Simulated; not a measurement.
Values are calculated unless marked as measured or tabulated.
Problem. The table gives one normalised radial function P(r) = r R(r) (large component) of U39+ in [Kr] 4d10 4f7 (r in bohr). Code: a radial shooting solver on a logarithmic mesh with Libxc functionals. Model: Dirac Kohn-Sham, PBE, spin-unpolarised, spherical densities, point nucleus; open shells are shared between the two j in proportion to 2j + 1.

r	P
0.001037	0.1891
0.001523	0.2371
0.002236	0.2887
0.003283	0.3355
0.004858	0.3611
0.007132	0.3360
0.01047	0.2246
0.01537	0.0001
0.02257	-0.3055
0.03314	-0.5311
0.04865	-0.3910
0.07142	0.2333
0.1049	0.7579
0.154	0.1693
0.226	-0.9790
0.3345	-0.3153
0.4911	1.4670
0.721	1.2552
1.059	0.2360
1.554	0.0074

Which n and l does it have? It may be an empty orbital.

Solution. n = 5, l = 0: the number of nodes gives n - l - 1 = 4, the rise at small r points to l (this Dirac orbital starts as r^gamma with gamma = sqrt((l + 1)^2 - (Z/c)^2) = 0.74; the j = 1/2 orbital of l + 1 starts with the same power, but with a smaller coefficient, and then steepens), and the extent must fit the shell. The curve is that of 5s1/2. 5s1/2 (empty): eigenvalue -1446.7 eV, 4 radial nodes at r = 0.0154, 0.0632, 0.162, 0.357 bohr, <r> = 0.565 bohr, 90 % of the charge inside 0.785 bohr.

The run behind this took 0.13 s of wall time on one thread (processor not recorded).
